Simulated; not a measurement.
Reactions of C2H7SSb, SMILES `C[S][SbH][CH3]`.

Program: an electronic-structure code. Geometries: PBE0-D4/def2-TZVP. ΔE: electronic, gas phase. CBS: MP2 limit from def2 TZ/QZ plus the TZ coupled-cluster correction, frozen cores. This one scheme is used for every species. DFT in def2-TZVPP. B3LYP here is the variant with VWN-RPA as its local correlation; programs differ in this. def2 core potentials past Kr. For Ga, Ge, In, Li, Sb outer-core shells are correlated without core-valence functions, which leaves a few kJ/mol of doubt a bond. Scalar relativity is left out up to krypton. One conformer a species, not always the lowest.

```csv
reaction,CCSD(T)/CBS(def2) (kJ/mol)
`C[S][SbH][CH3]` + `C[O][GeH]([OH])[Cl]` → `C[O][Ge]([CH3])([OH])[Cl]` + `[CH3][SbH][SH]`,-67
`C[S][SbH][CH3]` + `[NH2][In]([Cl])[Cl]` → `[CH3][SbH][NH2]` + `C[S][In]([Cl])[Cl]`,?
`C[S][SbH][CH3]` + `C[O][Ga]([OH])[SH]` → `C[O][Ga]([SH])[O]C` + `C[S][SbH2]`,93
`C[S][SbH][CH3]` + `NC(O)(O)F` → `COC(N)(O)F` + `[CH3][SbH][SH]`,35
`C[S][SbH][CH3]` + `NCCO` → `[CH3][SbH][CH2]O` + `CSCN`,92
`C[S][SbH][CH3]` + `CC(C)=O` → `[CH3][SbH][C](C)=O` + `CSC`,94
`C[S][SbH][CH3]` + `[CH3][In]([NH2])[OH]` → `C[O][In]([CH3])[NH2]` + `C[S][SbH2]`,92
`C[S][SbH][CH3]` + `[Li][SH]` → `[CH3][SbH][SH]` + `[Li][S]C`,?
```

(1) Fill in the missing values. (Estimate.)

Largest T1 diagnostic: 0.015, for `[CH3][SbH][C](C)=O`.

Results:

(1) The calculation gave: `C[S][SbH][CH3]` + `[NH2][In]([Cl])[Cl]` → `[CH3][SbH][NH2]` + `C[S][In]([Cl])[Cl]`: -7.5 kJ/mol; `C[S][SbH][CH3]` + `[Li][SH]` → `[CH3][SbH][SH]` + `[Li][S]C`: +28.0 kJ/mol.

Wall-clock times of runs on species here (3 to 13 atoms): PBE0-D4/def2-TZVPP single point (22 runs), 0.7 to 7.5 s each on 2 to 4 threads, plus one NVIDIA H100 GPU for 3 of the runs; PBE0-D4/def2-TZVP vibrational analysis (15 runs), 5.5 s to 4.9 min each on 2 to 4 threads, plus one NVIDIA H100 GPU for one of the runs. They ran on various AMD EPYC, Arm Neoverse and Intel Xeon processors (where recorded). Some hosts and some GPUs were shared with other jobs. The program was a development build.
